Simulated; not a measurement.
Series InH2X: vertical IE (eV) at several levels, gas phase, relaxed structures. Core potentials for I, In in the def2 sets, no spin–orbit coupling. A dash marks a value that wasn't run or was left out as unsound. The structures are stationary points that may keep the symmetry of their start. Correlated methods freeze inner cores and use unrestricted references for open shells. Remarks come from the PBE and PBE0 runs and from stability tests at other levels; not every state was tested. HOMO above LUMO (over both spins in singlets and doublets, within one spin in higher multiplets; at PBE or PBE0), or a gap under 0.15 eV within one spin, warns that the state may not be the lowest or that an electron is smeared out.

```json
{"species": "InH2I", "state": "singlet to doublet", "geometry": "r2SCAN-D4/def2-TZVP", "PBE-D4/def2-TZVP": "9.21", "r2SCAN-D4/def2-TZVP": "9.33", "PBE0-D4/def2-TZVP": "9.39", "CCSD(T)/def2-TZVPP": "9.41", "remarks": "–"}
{"species": "InH2Br", "state": "singlet to doublet", "geometry": "r2SCAN-D4/def2-TZVP", "PBE-D4/def2-TZVP": "9.78", "r2SCAN-D4/def2-TZVP": "9.95", "PBE0-D4/def2-TZVP": "10.04", "CCSD(T)/def2-TZVPP": "10.15", "remarks": "–"}
{"species": "InH2Cl", "state": "singlet to doublet", "geometry": "PBE0-D4/def2-TZVP", "PBE-D4/def2-TZVP": "10.13", "r2SCAN-D4/def2-TZVP": "10.31", "PBE0-D4/def2-TZVP": "10.45", "CCSD(T)/def2-TZVPP": "10.67", "remarks": "–"}
{"species": "InH2(OH) (InOH3)", "state": "singlet to doublet", "geometry": "PBE-D4/def2-TZVP", "PBE-D4/def2-TZVP": "10.23", "r2SCAN-D4/def2-TZVP": "10.34", "PBE0-D4/def2-TZVP": "10.47", "CCSD(T)/def2-TZVPP": "10.64", "remarks": "gap within one spin near zero at PBE or PBE0 (+1 doublet)"}
{"species": "InH2(CN) (CH2InN)", "state": "singlet to doublet", "geometry": "PBE-D4/def2-TZVP", "PBE-D4/def2-TZVP": "10.77", "r2SCAN-D4/def2-TZVP": "10.90", "PBE0-D4/def2-TZVP": "11.11", "CCSD(T)/def2-TZVPP": "11.64", "remarks": "gap within one spin near zero at PBE or PBE0 (+1 doublet)"}
{"species": "InH2(NCS) (CH2InNS)", "state": "singlet to doublet", "geometry": "r2SCAN-D4/def2-SVP", "PBE-D4/def2-TZVP": "8.70", "r2SCAN-D4/def2-TZVP": "8.75", "PBE0-D4/def2-TZVP": "8.79", "CCSD(T)/def2-TZVPP": "–", "remarks": "–"}
{"species": "InH2(NH2) (InNH4)", "state": "singlet to doublet", "geometry": "B3LYP-D4/def2-TZVP", "PBE-D4/def2-TZVP": "9.21", "r2SCAN-D4/def2-TZVP": "9.03", "PBE0-D4/def2-TZVP": "9.05", "CCSD(T)/def2-TZVPP": "9.08", "remarks": "gap within one spin near zero at PBE or PBE0 (+1 doublet)"}
{"species": "InH2(SiH3) (InSiH5)", "state": "singlet to doublet", "geometry": "PBE-D4/def2-TZVP", "PBE-D4/def2-TZVP": "9.21", "r2SCAN-D4/def2-TZVP": "9.27", "PBE0-D4/def2-TZVP": "9.36", "CCSD(T)/def2-TZVPP": "9.44", "remarks": "–"}
{"species": "InH2(CF3) (CH2F3In)", "state": "singlet to doublet", "geometry": "PBE0-D4/def2-SVP", "PBE-D4/def2-TZVP": "9.91", "r2SCAN-D4/def2-TZVP": "10.05", "PBE0-D4/def2-TZVP": "10.27", "CCSD(T)/def2-TZVPP": "–", "remarks": "–"}
{"species": "InH2(OMe) (CH5InO)", "state": "singlet to doublet", "geometry": "B3LYP-D4/def2-TZVP", "PBE-D4/def2-TZVP": "9.34", "r2SCAN-D4/def2-TZVP": "9.34", "PBE0-D4/def2-TZVP": "9.37", "CCSD(T)/def2-TZVPP": "9.52", "remarks": "gap within one spin near zero at PBE or PBE0 (+1 doublet)"}
```

(1) Estimate the rows for InH2F (singlet to doublet, PBE0-D4/def2-TZVP geometry); InH2(NCO) (CH2InNO) (singlet to doublet, PBE0-D4/def2-SVP geometry); InH2(CCH) (C2H3In) (singlet to doublet, PBE-D4/def2-TZVP geometry); InH2Me (CH5In) (singlet to doublet, PBE0-D4/def2-TZVP geometry).

(1) 
```json
{"species": "InH2F", "state": "singlet to doublet", "geometry": "PBE0-D4/def2-TZVP", "PBE-D4/def2-TZVP": "10.75", "r2SCAN-D4/def2-TZVP": "10.92", "PBE0-D4/def2-TZVP": "11.13", "CCSD(T)/def2-TZVPP": "11.42", "remarks": "–"}
{"species": "InH2(NCO) (CH2InNO)", "state": "singlet to doublet", "geometry": "PBE0-D4/def2-SVP", "PBE-D4/def2-TZVP": "9.62", "r2SCAN-D4/def2-TZVP": "9.72", "PBE0-D4/def2-TZVP": "9.90", "CCSD(T)/def2-TZVPP": "10.05", "remarks": "–"}
{"species": "InH2(CCH) (C2H3In)", "state": "singlet to doublet", "geometry": "PBE-D4/def2-TZVP", "PBE-D4/def2-TZVP": "9.54", "r2SCAN-D4/def2-TZVP": "9.61", "PBE0-D4/def2-TZVP": "9.79", "CCSD(T)/def2-TZVPP": "10.18", "remarks": "–"}
{"species": "InH2Me (CH5In)", "state": "singlet to doublet", "geometry": "PBE0-D4/def2-TZVP", "PBE-D4/def2-TZVP": "–", "r2SCAN-D4/def2-TZVP": "9.56", "PBE0-D4/def2-TZVP": "9.69", "CCSD(T)/def2-TZVPP": "9.80", "remarks": "gap within one spin near zero at PBE or PBE0 (+1 doublet), HOMO above LUMO (+1 doublet)"}
```

Over the 11 species that have every level, the mean is 9.80 at PBE-D4/def2-TZVP, 9.88 at r2SCAN-D4/def2-TZVP, 10.01 at PBE0-D4/def2-TZVP, 10.20 at CCSD(T)/def2-TZVPP. The mean absolute difference from CCSD(T)/def2-TZVPP, which is a yardstick and not exact, is 0.42 for PBE-D4/def2-TZVP, 0.32 for r2SCAN-D4/def2-TZVP, 0.19 for PBE0-D4/def2-TZVP (levels in sets of like size).

Cost: 164 timed runs behind this (inputs of 4 to 8 atoms) took 0.45 s to 7.3 min of wall time each (median 2.4 s), on 4 threads of Arm Neoverse V1 or Arm Neoverse V2. Among them: PBE-D4/def2-TZVP single point (40 runs, 4 to 8 atoms), 0.45 to 5.5 s each; r2SCAN-D4/def2-TZVP single point (42 runs, 4 to 8 atoms), 0.9 to 13 s each; PBE0-D4/def2-TZVP relaxation (3 runs, 4 to 7 atoms), 2.8 to 3.7 s each; r2SCAN-D4/def2-TZVP relaxation (2 runs, 4 atoms), 3.7 to 4.6 s each; B3LYP-D4/def2-TZVP relaxation (2 runs, 6 to 8 atoms), 6 to 7.5 s each; CCSD(T)/def2-TZVPP single point (26 runs, 4 to 8 atoms), 2.2 s to 7.3 min each. Launch command: `dft run in.yaml --threads 4 --pin off --events-out ev --progress --plain --max-ram 3916MiB`. This isn't a like-for-like benchmark. The hosts were shared, and the program was a development build.
